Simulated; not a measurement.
Reactions of CH$_{6}$FNOSn (`C[O][SnH]([NH2])[F]`).

Program: an electronic-structure code. Geometries: PBE0-D4/def2-TZVP. ΔE: electronic, gas phase. CBS: MP2 limit from def2 TZ/QZ plus the TZ coupled-cluster correction, frozen cores. This one scheme is used for every species, atoms too. For atomizations the MP2-based limit and the directly extrapolated one differ by several kJ/mol either way, and by 10 to 25 for some Ge, Se and Sn compounds, so smaller differences from it don't rank the levels. Open shells (•) are unrestricted, without spin–orbit coupling. Spin–orbit coupling would lower the free atoms: a little for C, F, O; strongly for Sn. def2 core potentials past Kr. For Sn outer-core shells are correlated without core-valence functions, so the limit isn't a true one: a few kJ/mol of doubt a bond, and 10 to 20 or more in all where bonds break to atoms. Each species was taken in one conformer, which may not be the lowest.

(1) Order these by ΔE at CCSD(T)/CBS, lowest first. (An estimate is asked.)
A. `C[O][SnH]([NH2])[F]` + `F[C](F)F`• → `C[O][Sn]([NH2])[F]`• + trifluoromethane
B. `C[O][SnH]([NH2])[F]` → C• + F• + 6 H• + N• + O• + Sn•
C. `C[O][SnH]([NH2])[F]` + CH₃NH₂ → `C[NH][SnH]([F])[O]C` + NH₃
D. `C[O][SnH]([NH2])[F]` → `C[O][Sn][F]` + NH₃
E. `C[O][SnH]([NH2])[F]` → `[NH2][Sn][F]` + CH₃OH
F. `C[O][SnH]([NH2])[F]` → `C[O]`• + `[NH2][SnH][F]`•
G. `C[O][SnH]([NH2])[F]` + CH₄ → `C[O][SnH]([CH3])[NH2]` + H–F
H. `C[O][SnH]([NH2])[F]` + H₂ → `C[O][SnH2][NH2]` + H–F

Largest T1 diagnostic: 0.019, for `C[O]`•.

Answers

(1) A (-1.63 eV), D (-0.52 eV), E (-0.17 eV), C (0.00 eV), H (+0.52 eV), G (+0.82 eV), F (+3.74 eV), B (+38.93 eV).

Wall-clock times of runs on species here (2 to 14 atoms): PBE0-D4/def2-TZVP relaxation (17 runs), 0.15 s to 2.1 min each on 2 to 4 threads, plus one NVIDIA H100 GPU for 3 of the runs; PBE0-D4/def2-TZVP vibrational analysis (14 runs), 0.15 s to 2.2 min each on 2 to 4 threads. They ran on various AMD EPYC, Arm Neoverse and Intel Xeon processors (where recorded). Some hosts and some GPUs were shared, and the program was a development build.
